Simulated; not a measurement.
A set of 12 reactions (ligand exchange), with CCSD(T)/CBS values in kJ/mol:

```json
{"reaction": "`C[SiH2][AlH][OH]` + PH₃ → `[OH][AlH][SiH2]P` + CH₄", "ΔE": "-36.8"}
{"reaction": "`C[O][Sn]([Cl])([Cl])[SeH]` + PH₃ → `P[SeH]` + `C[O][SnH]([Cl])[Cl]`", "ΔE": "66.9"}
{"reaction": "`O[SiH](O)[GeH3]` + `N=C=S` → `S=C=[N][GeH3]` + `O[SiH2]O`", "ΔE": "-48.4"}
{"reaction": "`C[SiH2]N(C)C` + `C[SeH]` → `C[SiH2][Se]C` + `CNC`", "ΔE": "-18.2"}
{"reaction": "`CBN([SiH3])[SiH3]` + `O[SiH2]F` → `CBO[SiH2]F` + `[SiH3]N[SiH3]`", "ΔE": "-19.0"}
{"reaction": "`[BH2][Al]([NH2])[C](=C)Cl` + NH₃ → `[BH2][Al]([NH2])[NH2]` + `C=CCl`", "ΔE": "-64.7"}
{"reaction": "`N[Si](F)(F)[SiH3]` + `C[NH][AlH][OH]` → `C[NH][AlH][O][SiH3]` + `N[SiH](F)F`", "ΔE": "-125.0"}
{"reaction": "`CB(O)F` + `CC(=O)O` → `CB(F)OC(C)=O` + H₂O", "ΔE": "32.6"}
{"reaction": "`[OH][GaH][CH]=S` + H₂Se → `[OH][GaH][SeH]` + `C=S`", "ΔE": "-109.0"}
{"reaction": "`C#CC([SiH3])[SiH3]` + `[OH][In]([F])[SH]` → `[F][In]([SH])[O][SiH3]` + `C#CC[SiH3]`", "ΔE": "-94.9"}
{"reaction": "`BOCO` + `[BH2][AlH][OH]` → `B[O][AlH][BH2]` + `OCO`", "ΔE": "-1.9"}
{"reaction": "`CB(C)BN` + `O[SiH3]` → `CB(C)O[SiH3]` + `BN`", "ΔE": "-170.2"}
```

Isolated molecules relaxed with PBE0-D4/def2-TZVP; ΔE leaves out vibrations. CBS: MP2 limit from def2 TZ/QZ plus the TZ coupled-cluster correction, frozen cores. This one scheme is used for every species. DFT in def2-TZVPP. B3LYP here is the variant with VWN-RPA as its local correlation; programs differ in this. def2 core potentials past Kr. For Ga, Ge, In, Se, Sn outer-core shells are correlated without core-valence functions, which leaves a few kJ/mol of doubt a bond. Scalar relativity is left out up to krypton. Each species was taken in one conformer, which may not be the lowest.

**Question.** Give the mean, mean absolute and largest difference (level minus CCSD(T)/CBS, kJ/mol) for: PBE-D4, PBE0-D4, B3LYP-D4, ωB97X-V, HF/def2-TZVPP, MP2/def2-TZVPP, SCS-MP2/def2-TZVPP, CCSD/def2-TZVPP, CCSD(T)/def2-TZVPP, HF/def2-QZVPP, MP2/def2-QZVPP, HF/CBS(def2), MP2/CBS(def2), CCSD/CBS(def2). (Estimate.)

**Answer.** The calculation gave: 
```tsv
level	mean	mean absolute	largest
PBE-D4	7.2	10.4	30.2
PBE0-D4	3.4	7.0	18.3
B3LYP-D4	0.4	2.7	5.3
ωB97X-V	0.4	2.7	-7.2
HF/def2-TZVPP	-13.0	16.4	-37.1
MP2/def2-TZVPP	-1.3	3.7	-13.2
SCS-MP2/def2-TZVPP	-3.3	5.6	-18.9
CCSD/def2-TZVPP	-1.8	4.2	-9.4
CCSD(T)/def2-TZVPP	-0.1	2.1	-5.1
HF/def2-QZVPP	-13.6	17.1	-38.2
MP2/def2-QZVPP	-1.5	3.1	-10.7
HF/CBS(def2)	-13.7	17.1	-38.3
MP2/CBS(def2)	-1.2	3.0	-8.1
CCSD/CBS(def2)	-1.7	2.4	-4.7
```

The largest T1 diagnostic in the set is 0.019, for `N=C=S` (customary mark 0.02).

CCSD(T)/CBS is a level of theory with its own doubt, and the functionals carry their triple-zeta basis error, so these figures describe this set and don't rank the functionals.

Wall-clock times of runs on species here (3 to 16 atoms): PBE-D4/def2-TZVPP single point (47 runs), 0.25 to 7 s each on 2 to 4 threads, plus one NVIDIA H100 GPU for 4 of the runs; wB97X-V/def2-TZVPP single point (47 runs), 0.5 to 16 s each on 2 to 4 threads, plus one NVIDIA H100 GPU for 4 of the runs; CCSD(T)/def2-TZVPP single point (47 runs), 0.3 s to 7.9 min each on 2 to 4 threads, plus one NVIDIA H100 GPU for 8 of the runs; PBE0-D4/def2-TZVP vibrational analysis (39 runs), 0.8 s to 5.7 min each on 2 to 4 threads, plus one NVIDIA H100 GPU for 2 of the runs. They ran on various AMD EPYC, Arm Neoverse and Intel Xeon processors (where recorded). Some hosts and some GPUs were shared with other jobs. The program was a development build.
